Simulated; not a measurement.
Isomers

Structures of C2H4OSi, singlet, relaxed at PBE0-D4/def2-TZVP (vibrations not checked; lower isomers may exist, and structures with a doubtful reference or unclear bonds are left out). Program: an electronic-structure code. Basis: def2-TZVPP. Cores are frozen in the correlated methods. B3LYP uses VWN-RPA correlation.

(1) Rank them by CCSD(T) energy, lowest first, and give each one's height above the lowest. Links in brackets join atoms within 1.22 times the sum of their covalent radii (1.1 for two metals). (An estimate is asked for; the value comes from the calculation.)
A.
C₂H₄OSi (C#C[SiH2]O)
```
8
angstrom
C -0.9633 1.2823 -1.4497
C -0.3362 0.7019 -0.5978
Si 0.6235 -0.1909 0.6767
O -0.1275 -1.5792 1.1275
H -1.5179 1.7994 -2.1993
H 0.7227 0.6357 1.8973
H 1.9695 -0.4490 0.1055
H -0.3708 -2.2002 0.4398
```
B.
C₂H₄OSi (O=CC=[SiH2])
```
8
angstrom
O 1.7232 1.7801 -0.4437
C 0.7466 1.0669 -0.4980
C 0.4712 -0.0289 0.4109
Si -0.9409 -0.9900 0.2612
H -0.0184 1.2328 -1.2886
H 1.2070 -0.2064 1.1898
H -1.2511 -2.1118 1.1690
H -1.9375 -0.7427 -0.8006
```
C.
C₂H₄OSi (C[SiH]=C=O)
```
8
angstrom
C 0.0231 1.3989 -0.3458
Si -0.6582 -0.0095 0.7555
C -0.1696 -1.4700 -0.2912
O -0.1284 -2.4373 -0.8887
H 1.0936 1.3468 -0.5398
H -0.1872 2.3363 0.1760
H -0.5158 1.4355 -1.2948
H 0.4640 -0.3462 1.7077
```
D.
C₂H₄OSi (C=[Si]=CO)
```
8
angstrom
C -0.7797 1.0875 -0.3314
Si -0.1120 0.7199 1.2677
C 0.9143 -0.7045 0.5960
O 0.3992 -1.5673 -0.2265
H -0.3293 0.8260 -1.2893
H -1.5303 1.8687 -0.4327
H 1.8985 -1.0485 0.9287
H -0.4607 -1.1818 -0.5125
```

(2) Do PBE-D4, r2SCAN-D4, PBE0-D4, B3LYP-D4, wB97M-V, HF, MP2 give the same order? (Judge from chemistry; the calculation decides.)

T1 diagnostic: at most 0.028. The T1 diagnostic is large here, which may signal multireference character or strong orbital relaxation, so CCSD(T) is less sure. The restricted Hartree–Fock reference is unstable towards an unrestricted one at one or more of these structures.

For scale, one of the runs: CCSD(T)/def2-TZVPP, 191 basis functions, launched by `dft run in.yaml --threads 2 --pin off --events-out ev --progress --plain --max-ram 4352MiB`. Hardware: 2 CPU threads of an Arm Neoverse N1, shared host. Wall time 88 s; peak host memory 2.1 GiB.

## Answers

(1) Computed: A (0.00 kcal/mol), C (24.52 kcal/mol), B (36.66 kcal/mol), D (74.32 kcal/mol). Heights count from the lowest.

(2) By the calculation: All do.
